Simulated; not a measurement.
**Strength of the Ge–Ge bond: GeH2(CH3)(GeH3) → GeH2(CH3) + GeH3**

Species: GeH2(CH3)(GeH3), singlet; GeH2(CH3), doublet; GeH3 `[GeH3]`, doublet. 

Shapes, held fixed at every level: PBE0-D4/def2-TZVP. Programs: an electronic-structure code. The zero-point and thermal change to 298 K, harmonic and unscaled (PBE0-D4/def2-TZVP), is -10.8 kJ/mol.

| level | kind | ΔH(298 K) (kJ/mol) | less CCSD(T)/def2-TZVPP | core time (sum over the molecules) |
| --- | --- | --- | --- | --- |
| PBE-D4/def2-TZVPP | GGA | +289.7 | -7.9 | 16 s |
| B3LYP-D4/def2-TZVPP | global hybrid | +284.0 | -13.6 | 30 s |
| PBE0-D4/def2-TZVPP | global hybrid | +291.0 | -6.6 | 22 s |
| r2SCAN0-D4/def2-TZVPP | global hybrid | +280.4 | -17.2 | 38 s |
| wB97M-V/def2-TZVPP | range-separated hybrid | +290.7 | -6.9 | 80 s |
| CCSD/def2-TZVPP | coupled cluster or CI | +290.7 | -6.9 | – |
| CCSD(T)/def2-TZVPP | coupled cluster or CI | +297.6 | 0.0 | 16 min |

The highest level, CCSD(T)/def2-TZVPP, gives ΔH(298 K) = +297.6 kJ/mol; the levels span +280.4 to +297.6. The column of differences is taken from that level and isn't an error. No measured value is set beside it here. Open shells run unrestricted unless RO is named. Relativity is left out for Ge unless named. Correlated rows may include outer-core shells of Ge, which these sets cover unevenly. Core time is wall time times threads, on shared x86 and Arm servers, and rough.

Cost: 21 timed runs behind this (inputs of 4 to 11 atoms) took 0.7 s to 3.4 min of wall time each (median 3.7 s), on 2 to 4 threads (processor not recorded). For example: PBE-D4/def2-TZVPP single point (3 runs), 0.7 to 2.7 s each; CCSD(T)/def2-TZVPP single point (3 runs), 2.8 s to 3.4 min each. This isn't a like-for-like benchmark. The program was a development build.
